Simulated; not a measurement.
A set of 12 reactions (carbene extrusion), with CCSD(T)/CBS values in kJ/mol:

| reaction | ΔE |
| --- | --- |
| `CCCS` → `[CH2]` (triplet) + `CCS` | 436.1 |
| `N[CH](F)[GeH3]` → `[CH]F` + `[NH2][GeH3]` | 340.0 |
| `CCCCC(C)CC` → `CCCC(C)CC` + `[CH2]` (triplet) | 434.7 |
| `CN[Si](F)(F)F` → `[CH2]` (triplet) + `N[Si](F)(F)F` | 394.8 |
| `CC(F)[BH][AlH2]` → `C[BH][AlH2]` + `[CH]F` | 395.4 |
| `C[Se]P` → `[CH2]` (triplet) + `P[SeH]` | 434.5 |
| `B[CH2][GeH2][CH3]` → `[BH2][GeH2][CH3]` + `[CH2]` (triplet) | 505.6 |
| `B[SiH2][SiH](C)Cl` → `B[SiH2][SiH2]Cl` + `[CH2]` (triplet) | 485.9 |
| `B[CH2][GeH2][CH3]` → `B[CH2][GeH3]` + `[CH2]` (triplet) | 469.2 |
| `CO[SiH](N)Cl` → `[CH2]` (triplet) + `N[SiH](O)Cl` | 377.5 |
| `OC(=S)OC[SiH3]` → `[CH2]` (triplet) + `OC(=S)O[SiH3]` | 275.7 |
| `[SiH3]C[SiH]1CC1` → `[SiH3][SiH]1CC1` + `[CH2]` (triplet) | 470.8 |

Computed with an electronic-structure code on PBE0-D4/def2-TZVP structures; ΔE is electronic, products minus reactants. CCSD(T)/CBS is the MP2 limit (def2-TZVPP, def2-QZVPP) plus CCSD(T) − MP2 in def2-TZVPP, frozen cores. This one scheme is used for every species. Functionals use def2-TZVPP. B3LYP here is the variant with VWN-RPA as its local correlation; programs differ in this. Triplets are unrestricted, without spin–orbit coupling. For Ge, Se outer-core shells are correlated without core-valence functions, which leaves a few kJ/mol of doubt a bond. Scalar relativity is left out up to krypton. One conformer a species, not always the lowest. Close contacts that the SMILES don't draw, and that count in the energies: Al···F 2.07 Å in `CC(F)[BH][AlH2]`; Cl···B 2.25 Å in `B[SiH2][SiH](C)Cl`; Cl···B 2.28 Å in `B[SiH2][SiH2]Cl`.

Question: Give the mean, mean absolute and largest difference (level minus CCSD(T)/CBS, kJ/mol) for: PBE-D4, B3LYP-D4, ωB97X-V, ωB97M-V, PBE, r2SCAN, HF/def2-TZVPP, SCS-MP2/def2-TZVPP, CCSD/def2-TZVPP, CCSD(T)/def2-TZVPP, HF/def2-QZVPP, MP2/def2-QZVPP, SCS-MP2/def2-QZVPP, MP2/CBS(def2). (An estimate is asked.)

Answer: The calculation gave: 
```csv
level,mean,mean absolute,largest
PBE-D4,8.9,10.2,27.6
B3LYP-D4,-5.7,6.5,-11.6
ωB97X-V,10.1,10.1,16.8
ωB97M-V,3.3,3.3,8.1
PBE,1.8,6.0,21.0
r2SCAN,-16.1,24.1,-29.1
HF/def2-TZVPP,-134.6,134.6,-160.8
SCS-MP2/def2-TZVPP,2.1,2.8,5.9
CCSD/def2-TZVPP,-20.9,20.9,-25.1
CCSD(T)/def2-TZVPP,-10.2,10.2,-12.8
HF/def2-QZVPP,-134.7,134.7,-160.6
MP2/def2-QZVPP,11.5,11.5,23.3
SCS-MP2/def2-QZVPP,9.0,9.0,14.9
MP2/CBS(def2),15.9,15.9,26.7
```

The largest T1 diagnostic in the set is 0.018, for `[CH]F` (customary mark 0.02).

CCSD(T)/CBS is a level of theory with its own doubt, and the functionals carry their triple-zeta basis error, so these figures describe this set and don't rank the functionals.

Wall times of runs on species here (3 to 26 atoms): PBE-D4/def2-TZVPP single point (25 runs), 0.5 to 4.5 s each on 2 to 6 threads, plus one NVIDIA H100 GPU for 3 of the runs; B97M-V/def2-TZVPP single point (17 runs), 1.1 to 18 s each on 2 to 6 threads, plus one NVIDIA H100 GPU for 2 of the runs; PBE0-D4/def2-TZVP relaxation (25 runs), 2.4 to 87 s each on 2 to 6 threads, plus one NVIDIA H100 GPU for 3 of the runs; PBE0-D4/def2-TZVP vibrational analysis (15 runs), 1.9 s to 3.5 min each on 2 to 4 threads. They ran on various AMD EPYC, Arm Neoverse and Intel Xeon processors (where recorded). Some hosts and some GPUs were shared, so the times are rough. The program was a development build.
